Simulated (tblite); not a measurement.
A tight-binding relaxation on `[AsH3+][AlH2-][CH]1CCC1`.

Computed with GFN2-xTB geometry optimisation, gas phase (tblite 0.8.0). Start geometry: from a force field or distance geometry. The command runs a driver script over a list of jobs; the input below is this job's line of settings and its coordinates in Å.

Command:
```bash
OMP_NUM_THREADS=1 python probes_run.py task.json out
```

Input:
```
{"job": {"kind": "relax", "xc": "GFN2-xTB", "basis": "xTB"}, "charge": 0, "multiplicity": 1}
As     2.210400     0.477800     1.248200
Al     1.408500    -1.016100    -0.522800
C     -0.525200    -0.661200    -0.883000
C     -0.885000     0.824100    -1.077000
C     -1.788800     0.752500     0.162000
C     -1.443800    -0.715900     0.338700
H      3.379000    -0.199600     2.015800
H      2.696200     1.817800     0.596800
H      1.023900     0.775100     2.228400
H      1.582500    -2.536000    -0.033900
H      2.258100    -0.772900    -1.844300
H     -0.936700    -1.282000    -1.716500
H     -1.459100     1.005400    -1.994700
H     -0.024700     1.511700    -0.926900
H     -2.862700     0.919600    -0.094600
H     -1.421400     1.390500     1.001900
H     -0.901600    -0.898800     1.300800
H     -2.318400    -1.385600     0.189400
```

Output:
```
step      E/eV     max force
  0    -490.57355    2.536
  1    -490.81807    2.093
  2    -491.43069    1.553
  3    -491.66634    0.965
  4    -491.81718    0.616
  5    -491.85866    0.479
  6    -491.89466    0.352
  7    -491.90739    0.329
  8    -491.91890    0.293
  9    -491.92859    0.243
... (130 lines left out)
140    -492.09409    0.025
141    -492.09417    0.029
142    -492.09424    0.025
143    -492.09430    0.019
144    -492.09434    0.016
145    -492.09438    0.014
146    -492.09441    0.013
147    -492.09443    0.010
148    -492.09444    0.010
149    -492.09446    0.008
```

«max force» is the largest atomic force in eV/Å.

**Question.** From which step on does the largest force stay under 0.1 eV/Å, and how much energy is left to gain from there?

**Answer.** From step 56 (0.077 eV/Å), 10.9 meV above the end.

In short: energy lowered by 35.1 kcal/mol over 149 steps; largest atomic force 0.008 eV/Å at the end.

**Question.** Where do the atoms end?

**Answer.** 0.383 Å rms from the input after alignment:
```
atom  x, y, z in Å
As1    1.7144    0.4597    1.2522
Al2    1.2791   -1.2526   -0.6827
C3    -0.6411   -0.7857   -1.0605
C4    -0.8375    0.7519   -1.1611
C5    -1.5508    0.7486    0.1941
C6    -1.4470   -0.7775    0.2679
H7     3.1180    0.0759    1.5313
H8     2.1503    1.8070    0.7950
H9     1.5339    0.9721    2.6497
H10    1.6433   -2.5025    0.1852
H11    2.4357   -0.5591   -1.4933
H12   -1.1944   -1.3048   -1.8522
H13   -1.4593    1.0843   -1.9911
H14    0.1007    1.3272   -1.1769
H15   -2.5692    1.1355    0.1730
H16   -0.9961    1.2696    0.9872
H17   -0.8832   -1.1498    1.1385
H18   -2.4055   -1.2932    0.2322
```

Hardware: one thread of an Arm Neoverse V2, shared host. Cost: 0.89 s wall.
Labels such as C1 count atoms from 1, the log's own numbers from 0.
